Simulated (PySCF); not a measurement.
**Computed vibrations of [Th(MeCOO)2]2+**

[Th(MeCOO)2]2+ (singlet). PySCF 2.14.0, RKS B3LYP, Th Stuttgart RSC 1997 with ECP60, O def2-SVP, C def2-SVP, H def2-SVP; non-relativistic Hamiltonian with scalar-relativistic core potentials where named; density fitting; no spin-orbit coupling. Central differences of gradients.

```xyz
15

Th    0.0037    0.0000    0.0000
O     0.7632    0.7567    1.9917
O    -0.7780   -0.7847    1.9815
C    -0.0117   -0.0188    2.7044
C    -0.0096   -0.0176    4.1698
H    -0.7299   -0.7390    4.5742
H     1.0163   -0.2352    4.5229
H    -0.2282    1.0078    4.5237
O     0.7632   -0.7567   -1.9917
O    -0.7780    0.7847   -1.9815
C    -0.0117    0.0188   -2.7044
C    -0.0096    0.0176   -4.1698
H    -0.7299    0.7390   -4.5742
H     1.0163    0.2352   -4.5229
H    -0.2282   -1.0078   -4.5237
```

Run from Python with OMP_NUM_THREADS=4. Where DIIS fails, smearing, a level shift and second-order steps follow.
It took 13 min on 4 threads of Arm Neoverse V1, with other jobs on the host.

**Question.** What are the harmonic wavenumbers and infrared intensities?

**Answer.** Modes are labelled in C2; negative numbers are unstable modes, those under 60 cm⁻¹ near the noise; a finer grid moves soft modes by up to 10 cm⁻¹.
```json
{"cm⁻¹": "-52", "km/mol": "–", "symmetry": "a"}
{"cm⁻¹": "-51", "km/mol": "–", "symmetry": "b"}
{"cm⁻¹": "-38", "km/mol": "–", "symmetry": "a"}
{"cm⁻¹": "-38", "km/mol": "–", "symmetry": "b"}
{"cm⁻¹": "80", "km/mol": "0.2", "symmetry": "a"}
{"cm⁻¹": "115", "km/mol": "14.0", "symmetry": "b"}
{"cm⁻¹": "116", "km/mol": "13.9", "symmetry": "a"}
{"cm⁻¹": "232", "km/mol": "11.5", "symmetry": "a"}
{"cm⁻¹": "232", "km/mol": "11.5", "symmetry": "b"}
{"cm⁻¹": "308", "km/mol": "0.0", "symmetry": "a"}
{"cm⁻¹": "355", "km/mol": "145.5", "symmetry": "b"}
{"cm⁻¹": "470", "km/mol": "2.8", "symmetry": "a"}
{"cm⁻¹": "470", "km/mol": "3.5", "symmetry": "b"}
{"cm⁻¹": "612", "km/mol": "3.8", "symmetry": "b"}
{"cm⁻¹": "612", "km/mol": "3.8", "symmetry": "a"}
{"cm⁻¹": "721", "km/mol": "481.8", "symmetry": "b"}
{"cm⁻¹": "753", "km/mol": "0.0", "symmetry": "a"}
{"cm⁻¹": "930", "km/mol": "2.1", "symmetry": "b"}
{"cm⁻¹": "936", "km/mol": "0.2", "symmetry": "a"}
{"cm⁻¹": "986", "km/mol": "42.5", "symmetry": "b"}
{"cm⁻¹": "987", "km/mol": "16.5", "symmetry": "a"}
{"cm⁻¹": "1038", "km/mol": "21.1", "symmetry": "b"}
{"cm⁻¹": "1038", "km/mol": "21.1", "symmetry": "a"}
{"cm⁻¹": "1307", "km/mol": "281.3", "symmetry": "b"}
{"cm⁻¹": "1307", "km/mol": "185.8", "symmetry": "a"}
{"cm⁻¹": "1356", "km/mol": "63.2", "symmetry": "b"}
{"cm⁻¹": "1356", "km/mol": "66.4", "symmetry": "a"}
{"cm⁻¹": "1401", "km/mol": "21.2", "symmetry": "b"}
{"cm⁻¹": "1401", "km/mol": "21.4", "symmetry": "a"}
{"cm⁻¹": "1406", "km/mol": "319.4", "symmetry": "b"}
{"cm⁻¹": "1411", "km/mol": "10.0", "symmetry": "a"}
{"cm⁻¹": "1497", "km/mol": "1031.0", "symmetry": "b"}
{"cm⁻¹": "1510", "km/mol": "0.3", "symmetry": "a"}
{"cm⁻¹": "3016", "km/mol": "221.1", "symmetry": "b"}
{"cm⁻¹": "3017", "km/mol": "3.6", "symmetry": "a"}
{"cm⁻¹": "3081", "km/mol": "31.6", "symmetry": "b"}
{"cm⁻¹": "3081", "km/mol": "31.6", "symmetry": "a"}
{"cm⁻¹": "3187", "km/mol": "18.8", "symmetry": "a"}
{"cm⁻¹": "3187", "km/mol": "20.7", "symmetry": "b"}
```

**Question.** Is this a minimum?

**Answer.** Probably not: 4 unstable, though so soft as to be near the noise; the lowest moves the atoms so:
```
Th   0.00  0.00  0.00
O    0.00  0.00  0.00
O    0.01 -0.01  0.00
C    0.00  0.01  0.00
C    0.01  0.01  0.00
H   -0.23  0.25  0.00
H   -0.06 -0.42 -0.04
H    0.44  0.08  0.04
O    0.00  0.00  0.00
O    0.01  0.01  0.00
C    0.00 -0.01  0.00
C    0.01 -0.01  0.00
H   -0.23 -0.25  0.00
H   -0.06  0.42  0.04
H    0.44 -0.08 -0.04
```
